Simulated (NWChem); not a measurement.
Species: C$_{2}$H$_{5}$BClN; SMILES of its parts BCl.CC#N

```xyz
10

B      1.0701     1.0043     0.0072
H      1.7941     1.0559    -0.9710
H      1.6670     1.0989     1.0647
Cl    -0.3871     2.1408    -0.1078
C     -0.5461    -2.8159    -0.0001
C      0.0357    -1.4926    -0.0034
N      0.4906    -0.4372     0.0022
H     -1.6301    -2.7389    -0.1699
H     -0.3678    -3.3023     0.9699
H     -0.1002    -3.4255    -0.7992
```
Atoms are numbered in this order, from 1.

Structure relaxed at the PBE0/def2-SVP level. B3LYP is NWChem's, with the RPA form of VWN correlation.

 Unshifted, non-relativistic core excitations; the lowest 4 roots alone, so stronger bands may lie above.

Question: List the first N K-edge excitations from B3LYP/6-311G** (spherical d), restricted-window TDA (NWChem).

Answer: 
```tsv
state	energy (eV)	dipole oscillator strength	leading excitation (squared amplitude)
S1	388.2	0.0409	1s of atom 7 or its equivalents → LUMO (0.98)
S2	388.3	0.0439	1s of atom 7 or its equivalents → LUMO+1 (0.98)
S3	391.0	0.0015	1s of atom 7 or its equivalents → LUMO+2 (0.99)
S4	392.9	0.0015	1s of atom 7 or its equivalents → LUMO+3 (0.98)
```
